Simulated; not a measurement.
Isolated molecules relaxed with PBE0-D4/def2-TZVP; ΔE leaves out vibrations. CCSD(T)/CBS adds triple-zeta CCSD(T) − MP2 to the extrapolated MP2 energy (def2 sets, frozen cores). This one scheme is used for every species. Functionals use def2-TZVPP. Triplets are unrestricted, without spin–orbit coupling. Scalar relativity is left out up to krypton.

Reaction (formal loss of a carbene): `[CH3][ZnH]` → `[CH2]` (triplet) + `[ZnH2]`

```csv
level,ΔE (kcal/mol)
LDA (SPW92),128.4
MP2/def2-SVP,108.8
```

Problem. What does CCSD(T)/CBS give? (Best estimate.)

Solution. The calculation gave: +111.8 kcal/mol. The listed levels differ from it by 16.6, -3.0 kcal/mol.

Largest T1 diagnostic among the species: 0.016.

From BLYP to BHLYP (50 % exact exchange), in def2-TZVPP and without D4, ΔE moves by −3.0 kcal/mol. Leaving LDA and LC-ωPBE aside and taking each functional with its dispersion term where it has one, the values, not all of them listed here, spread over 8.3 kcal/mol, from r2SCAN0-D4 to ωB97X-V. LDA lies +16.4 kcal/mol from PBE without D4.

Wall times of runs on species here (3 to 6 atoms): CCSD(T)/def2-SVP single point, 0.46 s on 2 threads; PBE0-D4/def2-TZVP vibrational analysis (3 runs), 1.9 to 20 s each on 2 to 4 threads. They ran on AMD EPYC 7R13 or Arm Neoverse V2 (where recorded). Some hosts were shared with other jobs. The program was a development build.
